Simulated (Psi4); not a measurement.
IPb, charge +1, singlet, at a GFN2-xTB geometry (such geometries of metal compounds can be far from the true shape) (core potentials on I, Pb).

Here is a job for Psi4.
```
memory 2 GB

molecule mol {
1 1
  Pb   -0.000000   -0.000000   -1.039091
  I     0.000000    0.000000    1.607650
}

set basis def2-tzvp
set reference rks
set scf_type pk
set puream true
set d_convergence 1e-8
set dft_radial_points 99
set dft_spherical_points 590

energy('r2scan')
print_variables()
```

Task: What does this run give for the total energy, nuclear repulsion energy, number of basis functions?

Result: 
```yaml
total_energy: -490.5865 Eh
nuclear_repulsion_energy: 109.9645 Eh
number_of_basis_functions: 100
```

Task: Roughly what does it cost on one core?

Result: around 30 core-seconds (rough).
